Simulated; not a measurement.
All-electron atom: Am+ in [Rn] 5f8 (not the ground configuration). Calculated with a radial shooting solver on a logarithmic mesh with Libxc functionals: scalar-relativistic Kohn-Sham, LDA (Slater exchange, Perdew-Wang correlation), spin-polarised, spherical densities, finite nucleus; open shells are filled with parallel spins first (spin-orbit coupling, left out, can overturn this in heavy ions); Fermi nuclear charge, rms radius 5.9048 fm.

Normalised radial functions P(r) = r R(r), r in bohr:

r           6s up    6p up  6p down
0.00202    0.1079   0.0072   0.0070
0.002333   0.1149   0.0091   0.0088
0.002716   0.1218   0.0115   0.0112
0.003162   0.1279   0.0145   0.0141
0.003652   0.1325   0.0180   0.0176
0.004251   0.1355   0.0227   0.0221
0.004949   0.1360   0.0284   0.0277
0.005715   0.1335   0.0350   0.0341
0.006654   0.1268   0.0434   0.0423
0.007684   0.1159   0.0529   0.0515
0.008946   0.0987   0.0646   0.0629
0.01041    0.0751   0.0782   0.0761
0.01203    0.0464   0.0925   0.0900
0.014      0.0097   0.1088   0.1059
0.0163    -0.0327   0.1255   0.1222
0.01882   -0.0760   0.1406   0.1369
0.02192   -0.1219   0.1539   0.1499
0.02551   -0.1627   0.1621   0.1579
0.02946   -0.1910   0.1623   0.1580
0.0343    -0.2026   0.1512   0.1472
0.03961   -0.1901   0.1271   0.1238
0.04612   -0.1470   0.0853   0.0831
0.05369   -0.0725   0.0269   0.0262
0.062      0.0213  -0.0403  -0.0393
0.07218    0.1305  -0.1154  -0.1124
0.08403    0.2266  -0.1811  -0.1764
0.09705    0.2793  -0.2190  -0.2132
0.113      0.2686  -0.2165  -0.2108
0.1305     0.1832  -0.1639  -0.1595
0.1519     0.0229  -0.0565  -0.0550
0.1768    -0.1706   0.0844   0.0823
0.2042    -0.3262   0.2146   0.2090
0.2377    -0.3941   0.3025   0.2945
0.2768    -0.3169   0.2981   0.2902
0.3196    -0.1125   0.1930   0.1877
0.3721     0.1809  -0.0044  -0.0047
0.4332     0.4466  -0.2323  -0.2266
0.5003     0.5679  -0.4027  -0.3922
0.5824     0.4887  -0.4627  -0.4500
0.6726     0.2205  -0.3718  -0.3607
0.783     -0.1880  -0.1335  -0.1282
0.9116    -0.6011   0.1891   0.1858
1.053     -0.8897   0.4948   0.4833
1.226     -1.0223   0.7432   0.7266
1.427     -0.9783   0.8706   0.8549
1.648     -0.8199   0.8737   0.8643
1.918     -0.5989   0.7774   0.7779
2.233     -0.3853   0.6205   0.6305
2.579     -0.2250   0.4554   0.4713
3.002     -0.1113   0.2964   0.3139
3.467     -0.0496   0.1777   0.1933
4.037     -0.0179   0.0916   0.1032
4.699     -0.0053   0.0411   0.0482
5.427     -0.0014   0.0166   0.0204
6.318     -0.0003   0.0053   0.0069

6s up: eigenvalue -54.421 eV, 5 radial nodes at r = 0.0145, 0.0601, 0.155, 0.340, 0.732 bohr, <r> = 1.39 bohr, 90 % of the charge inside 1.99 bohr. 6p up: eigenvalue -26.971 eV, 4 radial nodes at r = 0.0570, 0.162, 0.371, 0.836 bohr, <r> = 1.77 bohr, 90 % of the charge inside 2.57 bohr. 6p down: eigenvalue -24.793 eV, 4 radial nodes at r = 0.0570, 0.162, 0.371, 0.835 bohr, <r> = 1.80 bohr, 90 % of the charge inside 2.63 bohr.

Timing: the calculation behind this took 0.39 s of wall time on one thread (processor not recorded).
